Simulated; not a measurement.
Question: Charge is removed step by step from the 1s1/2 level of Sn45+, starting from [He] 2s2 2p1. Method: Dirac Kohn-Sham, LDA (Slater exchange, Perdew-Wang correlation), spin-unpolarised, spherical densities, point nucleus; open shells fill j = l - 1/2 first; computed with a radial shooting solver on a logarithmic mesh with Libxc functionals. At the starting occupation the eigenvalue is -33066 eV. Estimate the energy to remove one whole electron from this level, the eigenvalue at the end, and how far E(n) bends from a straight line.

Answer: Delta-SCF 33458 eV; final eigenvalue -33845 eV; the deviation from the straight line is -97.500 eV at 0.5 electron removed, the largest on the grid computed. Slater's transition state (half an electron removed) gives 33459 eV. Integrating minus the eigenvalue over the occupation (Janak's theorem) gives 33458 eV. The mean slope of the eigenvalue, de/dn, is 779 eV per electron.

Cost: 11 timed runs behind this took 0.03 to 0.04 s of wall time each (median 0.03 s), on one thread (processor not recorded).
